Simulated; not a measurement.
The numbers below are computed, except where a source is named.
Problem. Coherent X-ray form factor from a spherical all-electron density. Code: a radial shooting solver on a logarithmic mesh with Libxc functionals. Model: Dirac Kohn-Sham, exchange-only LDA, spin-unpolarised, spherical densities, finite nucleus; Fermi nuclear charge, rms radius of each element as measured or else 0.836 A^(1/3) + 0.57 fm.

| sin(theta)/lambda (1/angstrom) | f0 (electrons) |
|---|---|
| 0.05 | 81.533 |
| 0.1 | 80.175 |
| 0.15 | 78.052 |
| 0.2 | 75.341 |
| 0.25 | 72.242 |
| 0.3 | 68.943 |
| 0.4 | 62.333 |
| 0.5 | 56.261 |
| 0.6 | 50.950 |
| 0.8 | 42.393 |
| 1 | 35.917 |
| 1.25 | 29.694 |
| 1.5 | 24.778 |
| 2 | 18.034 |

The species is in the configuration that NIST lists as its ground one. Which atom or ion scatters so?

Solution. The neptunium ion Np11+, [Hg] 6p2. Extrapolating in s^2 from the first two rows gives f0(0) = 82.0, near the electron count 82; among species with that count, the fall with angle is slower the higher Z, and the table is that of Z = 93.

Timing: the run behind this took 0.14 s of wall time on one thread (processor not recorded).
